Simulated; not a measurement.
Results of a calculation; reference values are marked as such.
No1.5+, configuration [Rn] 5f12.5 6d1 7s1 (fractional occupations, a model configuration).

Code: a radial shooting solver on a logarithmic mesh with Libxc functionals. Model: scalar-relativistic Kohn-Sham, PBE, spin-unpolarised, spherical densities, point nucleus.

Energy parts (Ry):
part                        energy
total                  -73183.0555
kinetic                 91092.4409
electron-nucleus      -189807.1498
Hartree                 26674.4268
exchange-correlation    -1142.7734

Orbitals (lengths in bohr, moments of r in powers of bohr; <r^-3> diverges for s and p1/2; r(max) is where P^2 peaks; r(90%) holds 90 % of the orbital's charge):
[
 {"orbital": "1s", "occ.": "2", "eigenvalue (Ry)": "-11061.24", "r(max)": "0.006595", "r(90%)": "0.0217", "<r^-3>": "-"},
 {"orbital": "2s", "occ.": "2", "eigenvalue (Ry)": "-2156.137", "r(max)": "0.04071", "r(90%)": "0.0763", "<r^-3>": "-"},
 {"orbital": "2p", "occ.": "6", "eigenvalue (Ry)": "-1710.614", "r(max)": "0.03613", "r(90%)": "0.0770", "<r^-3>": "74850"},
 {"orbital": "3s", "occ.": "2", "eigenvalue (Ry)": "-562.4977", "r(max)": "0.1163", "r(90%)": "0.185", "<r^-3>": "-"},
 {"orbital": "3p", "occ.": "6", "eigenvalue (Ry)": "-441.8458", "r(max)": "0.1221", "r(90%)": "0.199", "<r^-3>": "18930"},
 {"orbital": "3d", "occ.": "10", "eigenvalue (Ry)": "-354.8595", "r(max)": "0.1004", "r(90%)": "0.188", "<r^-3>": "1885"},
 {"orbital": "4s", "occ.": "2", "eigenvalue (Ry)": "-152.4610", "r(max)": "0.2580", "r(90%)": "0.385", "<r^-3>": "-"},
 {"orbital": "4p", "occ.": "6", "eigenvalue (Ry)": "-113.3057", "r(max)": "0.2815", "r(90%)": "0.426", "<r^-3>": "5253"},
 {"orbital": "4d", "occ.": "10", "eigenvalue (Ry)": "-80.15030", "r(max)": "0.2840", "r(90%)": "0.450", "<r^-3>": "486.2"},
 {"orbital": "4f", "occ.": "14", "eigenvalue (Ry)": "-47.05748", "r(max)": "0.2421", "r(90%)": "0.451", "<r^-3>": "112.7"},
 {"orbital": "5s", "occ.": "2", "eigenvalue (Ry)": "-36.38259", "r(max)": "0.5227", "r(90%)": "0.766", "<r^-3>": "-"},
 {"orbital": "5p", "occ.": "6", "eigenvalue (Ry)": "-23.76468", "r(max)": "0.5883", "r(90%)": "0.880", "<r^-3>": "1381"},
 {"orbital": "5d", "occ.": "10", "eigenvalue (Ry)": "-12.28679", "r(max)": "0.6538", "r(90%)": "1.03", "<r^-3>": "108.2"},
 {"orbital": "5f", "occ.": "12.5", "eigenvalue (Ry)": "-1.83663", "r(max)": "0.7778", "r(90%)": "1.58", "<r^-3>": "14.08"},
 {"orbital": "6s", "occ.": "2", "eigenvalue (Ry)": "-6.04885", "r(max)": "1.087", "r(90%)": "1.69", "<r^-3>": "-"},
 {"orbital": "6p", "occ.": "6", "eigenvalue (Ry)": "-3.10142", "r(max)": "1.329", "r(90%)": "2.18", "<r^-3>": "212.8"},
 {"orbital": "6d", "occ.": "1", "eigenvalue (Ry)": "-0.88496", "r(max)": "1.948", "r(90%)": "3.83", "<r^-3>": "6.739"},
 {"orbital": "7s", "occ.": "1", "eigenvalue (Ry)": "-1.08373", "r(max)": "2.724", "r(90%)": "4.44", "<r^-3>": "-"}
]

The highest occupied level is 6d at -12.040 eV. Summed over all electrons, <r^2> = 64.14 bohr^2, which gives a Langevin (diamagnetic) susceptibility term of -50.8 x 10^-6 cm^3/mol. The density falls to 0.001 e/bohr^3 at r = 4.30 bohr.

Timing: the run behind this took 0.23 s of wall time on one thread (processor not recorded).
